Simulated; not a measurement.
All-electron atom: the protactinium ion Pa+ in [Rn] 5f2 7s2 (the NIST ground configuration). Method: non-relativistic Kohn-Sham, PBE, spin-polarised, spherical densities, point nucleus; open shells are filled with parallel spins first (spin-orbit coupling, left out, can overturn this in heavy ions); relativity is left out, which matters for an element this heavy; computed with a radial shooting solver on a logarithmic mesh with Libxc functionals.

Unscreened Slater integrals over Kohn-Sham orbitals (cm^-1). They are taken over the spin-up orbitals. Empty in this configuration: 6d.

integral,value
"F0(7s,7s)",47300
"F0(7s,5f)",59899
"G3(7s,5f)",3024.2
"F0(7s,6p)",57872
"G1(7s,6p)",4267.8
"F0(7s,6s)",58606
"G0(7s,6s)",2536.5
"F0(7s,6d)",54584
"G2(7s,6d)",14121
"F0(5f,5f)",148300
"F2(5f,5f)",73836
"F4(5f,5f)",48065
"F6(5f,5f)",35212
"F0(5f,6p)",117080
"F2(5f,6p)",51576
"G2(5f,6p)",33053
"G4(5f,6p)",24661
"F0(5f,6s)",126460
"G3(5f,6s)",34717
"F0(5f,6d)",89595
"F2(5f,6d)",30642
"F4(5f,6d)",16568
"G1(5f,6d)",17510
"G3(5f,6d)",13394
"G5(5f,6d)",10172
"F0(6p,6p)",103480
"F2(6p,6p)",56858
"F0(6p,6s)",108910
"G1(6p,6s)",74857
"F0(6p,6d)",83859
"F2(6p,6d)",41236
"G1(6p,6d)",47104
"G3(6p,6d)",29526
"F0(6s,6s)",115590
"F0(6s,6d)",86330
"G2(6s,6d)",30901
"F0(6d,6d)",72963
"F2(6d,6d)",38679
"F4(6d,6d)",25797

Derived for the open shells (J is the average intra-shell exchange parameter used in DFT+U). 5f: F4/F2 = 0.651, F6/F2 = 0.477, J = (286 F2 + 195 F4 + 250 F6)/6435 = 6106 cm^-1.

Time and hardware: the calculation behind this needed 0.3 s (wall time) on one thread of Intel Xeon Platinum 8375C. The host was shared with other jobs, which can slow a run.
